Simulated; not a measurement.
Input (RPA@PBE/def2-QZVPP):
A basis named .json is the Basis Set Exchange file of that set.

Input:
```yaml
crystal:
  periodic: [false, false, false]
  atoms:
    - {symbol: In, position_ang: [-0.13683617, -0.18693350, -0.23208144]}
    - {symbol: O, position_ang: [0.64354274, 0.98234673, 1.27948728]}
    - {symbol: H, position_ang: [1.55663064, 1.30096774, 1.13609229]}
basis:
  gaussian:
    orbitals: def2-QZVPP.json
hamiltonian:
  xc: pbe
total_charge: 1
magnetization: {spin_polarized: true, initial_magnetization: 1}
correlation: {method: rpa, electrons: outside_noble_gas}
```

Output:

```
Functional definition: PBE
integrals: 0.23 GiB planned
1077 factors; integrals over basis functions are off by at most 1.1e-3 eV
mean field: 0.65 GiB planned
mean field evaluation 1: about -7195.2257 eV, gradient 9.7e1 eV
mean field evaluation 2: about -7195.2269 eV, gradient 9.7e1 eV
mean field evaluation 4: about -7214.7079 eV, gradient 5.1e1 eV
mean field evaluation 8: about -7228.3832 eV, gradient 2.3e0 eV
mean field evaluation 16: about -7228.4092 eV, gradient 5.1e-3 eV
mean field evaluation 32: about -7227.1319 eV, gradient 2.8e-6 eV
mean field evaluation 64: about -7205.4691 eV, gradient 7.0e1 eV
mean field evaluation 96: about -7214.8443 eV, gradient 1.4e1 eV
mean field -7228.40920078 eV, -265.6391385371 hartree, gradient 2.2e-6 eV, S^2 0.755008; 6 other end points of the search recorded, 0 dependent functions left out
10 core orbitals not correlated, not the lowest: weight in the atoms' cores, before any rotation towards them, 0.933 or more for the frozen orbitals, at most 0.058 for the correlated occupied ones
reference -7194.77480140 eV, -264.4030971579 hartree; 5, 4 occupied and 154, 155 virtual orbitals, 1077 factors
Total energy: -7207.89200383 eV, -264.8851454561 hartree
```
